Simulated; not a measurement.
The structure below was handed to an optimiser as a first guess. C4H11Ge (intended: SMILES [CH2]C(C)[CH2][GeH3]), all coordinates scaled by 1.25.

```xyz
16

C     -2.3284    -1.0622    -0.8642
C     -0.8042    -0.0515    -0.6698
C     -1.1480     1.6090     0.1985
C      0.5006    -1.0761     0.3260
Ge     2.7089     0.0270     0.4926
H     -3.3512    -0.9262    -0.0072
H     -2.3156    -2.1398    -1.6636
H     -0.2549     0.1934    -1.9066
H     -2.0457     2.3412    -0.5144
H     -1.6516     1.3969     1.4446
H      0.0051     2.3281     0.3135
H      0.0156    -1.3285     1.5761
H      0.6690    -2.2876    -0.2830
H      2.8194     1.2461     1.9085
H      4.0755    -1.2274     0.7350
H      3.1055     0.9576    -1.0860
```
Charge 0, spin multiplicity 2.

Problem. Describe the outcome of relaxing it with B3LYP (VWN5)/def2-TZVP, unrestricted.

Solution. After 17 energy evaluations the energy has fallen by 283.4 kcal/mol and the intended bonds are there. In the stretched start all of them were too long to count as bonds; among those now counted are C1–C2 (1.84 → 1.49 Å), C1–H6 (1.34 → 1.08 Å), C1–H7 (1.34 → 1.08 Å), C2–C3 (1.91 → 1.53 Å), C2–C4 (1.93 → 1.55 Å), C2–H8 (1.38 → 1.10 Å), C3–H9 (1.36 → 1.09 Å), C3–H10 (1.36 → 1.09 Å). The end point (C1): minimum.

Final geometry:
```xyz
16

C     -1.8695    -0.8538    -0.7071
C     -0.6476    -0.0208    -0.5134
C     -0.9748     1.2937     0.2033
C      0.4352    -0.8437     0.2381
Ge     2.2273    -0.0040     0.3746
H     -2.6946    -0.7986    -0.0072
H     -1.8882    -1.6433    -1.4477
H     -0.2379     0.2197    -1.5030
H     -1.7357     1.8535    -0.3436
H     -1.3592     1.0997     1.2089
H     -0.0956     1.9335     0.3019
H      0.0897    -1.0754     1.2495
H      0.5843    -1.8011    -0.2670
H      2.2544     1.1537     1.3921
H      3.2566    -1.0616     0.8223
H      2.6555     0.5485    -1.0015
```

Another start of this set ends 13.6 kcal/mol lower at this level ([CH2][Ge@@H]([CH3])[CH2]C; C1). At the end point <S²> = 0.75. Bonds are judged by distance (1.2 times the sum of covalent radii, 1.32 for bridging hydrogen, 1.5 where pieces are held stiffly; atoms across a flat four-ring of two O, N, S or halogen bridges, and doubly bridged s-block atoms, are not joined).
